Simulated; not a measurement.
Reaction (atomization): `BOC(F)B[SiH3]` → 2 B• + C• + F• + 7 H• + O• + Si•

Computed with an electronic-structure code on PBE0-D4/def2-TZVP structures; ΔE is electronic, products minus reactants. CCSD(T)/CBS adds triple-zeta CCSD(T) − MP2 to the extrapolated MP2 energy (def2 sets, frozen cores). This one scheme is used for every species, atoms too. Functionals use def2-TZVPP. B3LYP here is the variant with VWN-RPA as its local correlation; programs differ in this. Open shells (•) are unrestricted, without spin–orbit coupling. Spin–orbit coupling would lower the free atoms: a little for B, C, F, O, Si. One conformer a species, not always the lowest.

(1) What is ΔE at CCSD(T)/CBS? (Best estimate.)

(2) What do these levels give: PBE-D4, PBE0-D4, B3LYP-D4, ωB97X-V, PBE, PBE0, HF/def2-TZVPP, SCS-MP2/def2-TZVPP, CCSD/def2-TZVPP, MP2/def2-QZVPP, SCS-MP2/def2-QZVPP, MP2/CBS(def2)? (Best estimate.)

Largest T1 diagnostic among the species: 0.014.

## Answers

(1) The program gave: +47.72 eV.

(2) The program gave: PBE-D4 48.67, PBE0-D4 47.87, B3LYP-D4 48.00, ωB97X-V 48.14, PBE 48.41, PBE0 47.65, HF/def2-TZVPP 35.95, SCS-MP2/def2-TZVPP 47.19, CCSD/def2-TZVPP 45.97, MP2/def2-QZVPP 48.04, SCS-MP2/def2-QZVPP 47.92, MP2/CBS(def2) 48.49 eV.

The D4 term adds +0.41 eV with B3LYP and +0.22 eV with PBE0; it sums over pairs of atoms, weighted by their polarisabilities, and B3LYP, whose exchange is more repulsive, gets the larger term. In def2-TZVPP, CCSD(T) changes the Hartree–Fock value by +10.65 eV (the triples alone add +0.63 eV) and MP2 changes it by +11.42 eV; breaking electron pairs costs correlation energy, which Hartree–Fock lacks. From PBE to PBE0 (25 % exact exchange), in def2-TZVPP and without D4, ΔE moves by −0.76 eV: exact exchange takes away binding that semilocal exchange gives to molecules.

For atomizations the MP2-based limit and the directly extrapolated one differ by several kJ/mol either way, and by 10 to 25 for some Ge, Se and Sn compounds, so smaller differences from it don't rank the levels.

Wall-clock times of runs on species here (13 atoms): PBE-D4/def2-TZVPP single point, 3.3 s; PBE0-D4/def2-TZVPP single point, 4.2 s; B3LYP-D4/def2-TZVPP single point, 7 s; MP2/def2-QZVPP single point, 38 s; PBE0-D4/def2-TZVP relaxation, 98 s; CCSD(T)/def2-TZVPP single point, 19 min. They ran on 4 threads of Arm Neoverse V1. The hosts were shared with other jobs. The program was a development build.
